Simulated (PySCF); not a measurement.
(Me)3Hf-NH-SiH3, C3H13HfNSi (singlet state).
Geometry (PBE0-D3(BJ)/def2-SVP, Å), atoms numbered from 1 in this order:
```xyz
19
C3H13HfNSi angstrom
Hf     0.2156    0.3142    0.3100
C     -1.8790    0.9848    0.6081
C      1.4523    1.0924    1.9813
C      0.9281    1.2375   -1.5804
N      0.3027   -1.7269    0.1727
Si    -0.6227   -2.5830   -1.0285
H     -2.5468    0.2245    1.0493
H     -2.3298    1.2925   -0.3544
H     -1.9028    1.8701    1.2727
H      2.4770    0.6764    1.9841
H      1.5517    2.1924    1.9198
H      1.0026    0.8634    2.9656
H      1.7254    0.6597   -2.0804
H      1.3352    2.2470   -1.3791
H      0.1089    1.3587   -2.3132
H      0.8795   -2.3058    0.7837
H     -1.3478   -1.5175   -1.7950
H     -1.6356   -3.5205   -0.4475
H      0.2228   -3.3664   -1.9842
```

The closed-shell ground state was solved at several levels (PySCF, density fitting, gas phase). Atoms past krypton carry effective core potentials; spin–orbit coupling is left out.

```
                             level  basis functions  HOMO (eV)  LUMO (eV)  gap (eV)  dipole (D)
   PBE0/pcSseg-1 (def2-TZVP on Hf)              197      -7.23      -0.54      6.69        1.16
wB97X-D/pcSseg-1 (def2-TZVP on Hf)              197      -9.14       1.24     10.38        1.18
```

Question: Estimate the row for CAM-B3LYP/def2-SVPD, a basis of 243 functions; the other rows only guide the guess.

Answer: HOMO -8.61 eV, LUMO 0.54 eV, gap 9.15 eV, dipole 1.17 D.

Question: Over all these levels, which gives the widest orbital gap and which the narrowest?

Answer: wB97X-D/pcSseg-1 (def2-TZVP on Hf) (range-separated hybrid) has the widest, 10.38 eV, and PBE0/pcSseg-1 (def2-TZVP on Hf) (global hybrid, 25 % exact exchange) the narrowest, 6.69 eV. The two share the basis. From the narrowest to the widest the HOMO moves by -1.91 eV and the LUMO by +1.78 eV.

Question: How far do the dipole and the HOMO energy spread over the levels?

Answer: The dipole runs from 1.16 to 1.18 D (mean 1.17 D) and the HOMO from -9.14 to -7.23 eV.

Wall-clock times with 19 atoms in the input: wB97X-D/pcSseg-1 Hf:def2-TZVP NMR shielding, 40 s; PBE0/pcSseg-1 Hf:def2-TZVP NMR shielding, 44 s; TDDFT CAM-B3LYP/def2-SVPD, 81 s. They ran on one thread of Arm Neoverse V1. This isn't a like-for-like benchmark. The hosts were shared with other jobs.
